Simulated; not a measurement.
Reaction (ligand exchange at a B–Br bond): `COBBr` + H–F → `COBF` + HBr

Computed with an electronic-structure code on PBE0-D4/def2-TZVP structures; ΔE is electronic, products minus reactants. CCSD(T)/CBS is the MP2 limit (def2-TZVPP, def2-QZVPP) plus CCSD(T) − MP2 in def2-TZVPP, frozen cores. This one scheme is used for every species. DFT in def2-TZVPP. B3LYP here is the variant with VWN-RPA as its local correlation; programs differ in this. HSE06 is defined as in plane-wave codes. For Br outer-core shells are correlated without core-valence functions, which leaves a few kJ/mol of doubt a bond. Scalar relativity is left out up to krypton. One conformer a species, not always the lowest.

```json
{"level": "BLYP-D4", "ΔE (kJ/mol)": "-69.9", "difference from CCSD(T)/CBS": "-10.5"}
{"level": "r2SCAN-D4", "ΔE (kJ/mol)": "-68.7", "difference from CCSD(T)/CBS": "-9.3"}
{"level": "B97M-V", "ΔE (kJ/mol)": "-75.1", "difference from CCSD(T)/CBS": "-15.7"}
{"level": "PBE0-D4", "ΔE (kJ/mol)": "-62.1", "difference from CCSD(T)/CBS": "-2.7"}
{"level": "B3LYP-D4", "ΔE (kJ/mol)": "-70.8", "difference from CCSD(T)/CBS": "-11.4"}
{"level": "r2SCANh-D4", "ΔE (kJ/mol)": "-68.3", "difference from CCSD(T)/CBS": "-8.9"}
{"level": "r2SCAN0-D4", "ΔE (kJ/mol)": "-67.8", "difference from CCSD(T)/CBS": "-8.4"}
{"level": "HSE06-D4", "ΔE (kJ/mol)": "-61.9", "difference from CCSD(T)/CBS": "-2.5"}
{"level": "BHLYP-D4", "ΔE (kJ/mol)": "-74.0", "difference from CCSD(T)/CBS": "-14.6"}
{"level": "CAM-B3LYP-D4", "ΔE (kJ/mol)": "-77.2", "difference from CCSD(T)/CBS": "-17.8"}
{"level": "ωB97X-V", "ΔE (kJ/mol)": "-69.6", "difference from CCSD(T)/CBS": "-10.2"}
{"level": "ωB97M-V", "ΔE (kJ/mol)": "-69.6", "difference from CCSD(T)/CBS": "-10.2"}
{"level": "B2PLYP", "ΔE (kJ/mol)": "-70.5", "difference from CCSD(T)/CBS": "-11.1"}
{"level": "PBE", "ΔE (kJ/mol)": "-64.2", "difference from CCSD(T)/CBS": "-4.8"}
{"level": "revPBE", "ΔE (kJ/mol)": "-63.3", "difference from CCSD(T)/CBS": "-3.9"}
{"level": "BLYP", "ΔE (kJ/mol)": "-76.1", "difference from CCSD(T)/CBS": "-16.7"}
{"level": "r2SCAN", "ΔE (kJ/mol)": "-69.5", "difference from CCSD(T)/CBS": "-10.1"}
{"level": "PBE0", "ΔE (kJ/mol)": "-64.8", "difference from CCSD(T)/CBS": "-5.4"}
{"level": "B3LYP", "ΔE (kJ/mol)": "-75.8", "difference from CCSD(T)/CBS": "-16.4"}
{"level": "r2SCANh", "ΔE (kJ/mol)": "-69.1", "difference from CCSD(T)/CBS": "-9.7"}
{"level": "r2SCAN0", "ΔE (kJ/mol)": "-68.8", "difference from CCSD(T)/CBS": "-9.4"}
{"level": "HSE06", "ΔE (kJ/mol)": "-64.5", "difference from CCSD(T)/CBS": "-5.1"}
{"level": "BHLYP", "ΔE (kJ/mol)": "-78.7", "difference from CCSD(T)/CBS": "-19.3"}
{"level": "CAM-B3LYP", "ΔE (kJ/mol)": "-80.1", "difference from CCSD(T)/CBS": "-20.7"}
{"level": "RPA@PBE/def2-TZVPP", "ΔE (kJ/mol)": "-65.6", "difference from CCSD(T)/CBS": "-6.2"}
{"level": "HF/def2-SVP", "ΔE (kJ/mol)": "-93.7", "difference from CCSD(T)/CBS": "-34.3"}
{"level": "MP2/def2-SVP", "ΔE (kJ/mol)": "-80.3", "difference from CCSD(T)/CBS": "-20.9"}
{"level": "CCSD/def2-SVP", "ΔE (kJ/mol)": "-87.2", "difference from CCSD(T)/CBS": "-27.8"}
{"level": "CCSD(T)/def2-SVP", "ΔE (kJ/mol)": "-85.5", "difference from CCSD(T)/CBS": "-26.1"}
{"level": "HF/def2-TZVPP", "ΔE (kJ/mol)": "-84.1", "difference from CCSD(T)/CBS": "-24.7"}
{"level": "MP2/def2-TZVPP", "ΔE (kJ/mol)": "-57.3", "difference from CCSD(T)/CBS": "2.1"}
{"level": "SCS-MP2/def2-TZVPP", "ΔE (kJ/mol)": "-64.0", "difference from CCSD(T)/CBS": "-4.6"}
{"level": "CCSD/def2-TZVPP", "ΔE (kJ/mol)": "-67.9", "difference from CCSD(T)/CBS": "-8.5"}
{"level": "CCSD(T)/def2-TZVPP", "ΔE (kJ/mol)": "-64.7", "difference from CCSD(T)/CBS": "-5.3"}
{"level": "HF/def2-QZVPP", "ΔE (kJ/mol)": "-84.9", "difference from CCSD(T)/CBS": "-25.5"}
{"level": "MP2/def2-QZVPP", "ΔE (kJ/mol)": "-54.6", "difference from CCSD(T)/CBS": "4.8"}
{"level": "SCS-MP2/def2-QZVPP", "ΔE (kJ/mol)": "-61.5", "difference from CCSD(T)/CBS": "-2.1"}
{"level": "HF/CBS(def2)", "ΔE (kJ/mol)": "-85.1", "difference from CCSD(T)/CBS": "-25.7"}
{"level": "MP2/CBS(def2)", "ΔE (kJ/mol)": "-52.0", "difference from CCSD(T)/CBS": "7.4"}
{"level": "CCSD/CBS(def2)", "ΔE (kJ/mol)": "-62.6", "difference from CCSD(T)/CBS": "-3.2"}
{"level": "CCSD(T)/CBS", "ΔE (kJ/mol)": "-59.4", "difference from CCSD(T)/CBS": "0"}
```

Largest T1 diagnostic among the species: 0.013.

Leaving LDA and LC-ωPBE aside and taking each functional with its dispersion term where it has one, the values, not all of them listed here, spread over 19.6 kJ/mol, from CAM-B3LYP-D4 to revPBE-D4. LDA lies −3.9 kJ/mol from PBE without D4. At CCSD(T), def2-SVP lies −26.1 kJ/mol from the extrapolated value and def2-TZVPP −5.3 kJ/mol. In def2-TZVPP, CCSD(T) changes the Hartree–Fock value by +19.4 kJ/mol (the triples alone add +3.2 kJ/mol) and MP2 changes it by +26.8 kJ/mol.

CCSD(T)/CBS has its own doubt, a few kJ/mol and more with outer-core shells, so smaller differences from it don't rank the levels.

Wall-clock times of runs on species here (2 to 8 atoms): LC-wPBE/def2-TZVPP single point, 0.55 s; BHLYP-D4/def2-TZVPP single point (4 runs), 0.2 to 3 s each; r2SCAN0-D4/def2-TZVPP single point (4 runs), 0.45 to 3.6 s each; wB97X-V/def2-TZVPP single point (4 runs), 0.4 to 8 s each; CCSD(T)/def2-QZVPP single point (2 runs), 0.75 to 6.5 s each; PBE0-D4/def2-TZVP vibrational analysis (4 runs), 1.2 s to 1.7 min each. They ran on 2 threads of AMD EPYC 7R13 (where recorded). Some hosts were shared, so the times are rough. The program was a development build.
